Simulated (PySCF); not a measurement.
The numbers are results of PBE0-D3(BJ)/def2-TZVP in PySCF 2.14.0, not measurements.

```python
import json, numpy as np
from pyscf import gto, dft
from fastk import lowrank_exchange
atoms = """
Al     0.000013    -0.000073     0.000308
H      1.583881    -0.076946     0.000047
H     -0.858507    -1.333295     0.000302
H     -0.725280     1.410064    -0.000654
"""
def scf(charge, spin, dm0=None):
    mol = gto.M(atom=atoms, basis='def2-tzvp', ecp={}, charge=charge, spin=spin, verbose=4, max_memory=3780)
    mf = dft.KS(mol, xc='pbe0').density_fit(auxbasis="def2-universal-jkfit")
    mf.disp = 'd3bj'
    mf.grids.level = 3
    mf.conv_tol = 1e-8
    mf.max_cycle = 60
    mf.kernel(dm0)
    if not mf.converged:
        mf = mf.newton().run(mf.mo_coeff, mf.mo_occ).undo_soscf()
    return mf
mf = scf(0, 0)
lowrank_exchange(mf)  # same exchange matrices as the stock routine, built faster for response steps
e, occ = np.ravel(mf.mo_energy), np.ravel(mf.mo_occ)
ev = 27.211386245988
occupied, empty = np.sort(e[occ > 0]) * ev, np.sort(e[occ == 0]) * ev
print("highest occupied levels (eV):", np.round(occupied[-6:], 3))
print("lowest empty levels (eV):", np.round(empty[:6], 3))
res = dict(converged=bool(mf.converged), energy=mf.e_tot, dispersion=float(mf.get_dispersion()) if mf.do_disp() else 0.0, nlc=bool(mf.do_nlc()), nao=mf.mol.nao, cycles=mf.cycles,
           occupied=occupied[-8:].tolist(), empty=empty[:8].tolist(), dipole=mf.dip_moment().tolist(), s2=float(mf.spin_square()[0]),
           mulliken=mf.mulliken_pop(verbose=3)[1].tolist(), meta_lowdin=mf.mulliken_meta(verbose=3)[1].tolist())
mf.grids = dft.gen_grid.Grids(mf.mol).set(level=1).build()  # coarser grid for the response steps
json.dump(res, open("result.json", "w"))
```

Output (fastk is a local helper that only speeds up exchange builds; the second block of atomic charges is the meta-Löwdin one):

```
nuclear repulsion = 13.5927733775832
number of shells = 25
number of NR pGTOs = 87
number of NR cGTOs = 55
basis = def2-tzvp
ecp = {}

******** <class 'pyscf.df.df_jk.DFRKS'> ********
method = DFRKS
initial guess = minao
damping factor = 0
level_shift factor = 0
DIIS = <class 'pyscf.scf.diis.CDIIS'>
diis_start_cycle = 1
diis_space = 8
diis_damp = 0
SCF conv_tol = 1e-08
SCF conv_tol_grad = None
SCF max_cycles = 60
direct_scf = False
XC library pyscf.dft.libxc version 7.1.2
    S. Lehtola, C. Steigemann, M. J. T. Oliveira, and M. A. L. Marques,  SoftwareX 7, 1–5 (2018)
XC functionals = pbe0
    C. Adamo and V. Barone,  J. Chem. Phys. 110, 6158 (1999)
    M. Ernzerhof and G. E. Scuseria,  J. Chem. Phys. 110, 5029 (1999)
radial grids:
    Treutler-Ahlrichs [JCP 102, 346 (1995); DOI:10.1063/1.469408] (M4) radial grids

becke partition: Becke, JCP 88, 2547 (1988); DOI:10.1063/1.454033
grids dens level: 3
symmetrized grids: False
small_rho_cutoff = 0
Initial guess from minao.
tot grids = 48608
******** <class 'pyscf.df.df.DF'> ********
auxbasis = def2-universal-jkfit
Calc dispersion correction with DFTD3.
Parameters: xc=pbe0, version=d3bj, atm=False
init E= -243.806432807891
  HOMO = -0.327934615131983  LUMO = -0.0875700671493664  gap/eV = 6.54065
cycle= 1 E= -244.073645586112  delta_E= -0.267  |g|= 0.146  |ddm|= 1.33
  HOMO = -0.308439934884212  LUMO = -0.0673636989192126  gap/eV = 6.56002
cycle= 2 E= -244.078933561151  delta_E= -0.00529  |g|= 0.0674  |ddm|= 0.192
  HOMO = -0.312956382603669  LUMO = -0.0632007877457568  gap/eV = 6.79620
cycle= 3 E= -244.079667768115  delta_E= -0.000734  |g|= 0.0104  |ddm|= 0.0617
  HOMO = -0.315338516336289  LUMO = -0.0642079280354704  gap/eV = 6.83361
cycle= 4 E= -244.079678032915  delta_E= -1.03e-05  |g|= 0.00115  |ddm|= 0.00499
  HOMO = -0.315246496669076  LUMO = -0.0642930447731036  gap/eV = 6.82879
cycle= 5 E= -244.079678500697  delta_E= -4.68e-07  |g|= 0.000126  |ddm|= 0.00179
  HOMO = -0.31517372095596  LUMO = -0.064232271453843  gap/eV = 6.82846
cycle= 6 E= -244.079678507677  delta_E= -6.98e-09  |g|= 9.49e-06  |ddm|= 0.000245
  HOMO = -0.315177575399596  LUMO = -0.0642360395101633  gap/eV = 6.82847
Extra cycle  E= -244.079678507704  delta_E= -2.65e-11  |g|= 5.08e-06  |ddm|= 2.23e-05
converged SCF energy = -244.079678507704
highest occupied levels (eV): [-73.922 -73.667 -73.667 -11.795  -8.577  -8.576]
lowest empty levels (eV): [-1.748  1.219  1.527  1.527  3.416  4.148]
Calc dispersion correction with DFTD3.
Parameters: xc=pbe0, version=d3bj, atm=False
Dipole moment(X, Y, Z, Debye): -0.00010, -0.00007,  0.00188
 ** Mulliken atomic charges  **
charge of    0Al =      0.31103
charge of    1H =     -0.10368
charge of    2H =     -0.10367
charge of    3H =     -0.10368
 ** Mulliken atomic charges  **
charge of    0Al =      0.42400
charge of    1H =     -0.14133
charge of    2H =     -0.14133
charge of    3H =     -0.14133
tot grids = 13768
```

Cost: roughly 4 core-seconds.
